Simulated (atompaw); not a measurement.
**LDA (PW92) PAW (atompaw) dataset for U, scalar-relativistic all-electron reference.**

atompaw 4.2.0.5 input, output lines left out:

```
U 92
LDA-PW scalarrelativistic loggrid 2001 logderivrange -9 5 351
7 7 6 5 0 0
7 1 0
6 2 1
5 3 3
0 0 0
c
c
c
c
c
v
v
c
c
c
c
v
v
c
c
v
v
c
v
3
3.00 2.65 3.00 2.30
n
n
n
y
0.2
n
custom polynom2 7 10 vanderbiltortho sinc
bessel
1.65
3.00
1.95
3.00
1.20
3.00
3.00
3.00
```

Question: What does a ghost test show?

Answer: No extra level below or beside the all-electron valence levels (s, p, d, f tested).

Question: Is the overlap operator S = 1 + Σ q|β⟩⟨β| positive definite (Bessel basis up to 400 Ry)?

Answer: Yes: its lowest eigenvalue is 0.39 (p channel).

Cost: the atompaw run behind this took 15 s of wall time on one thread (processor not recorded).
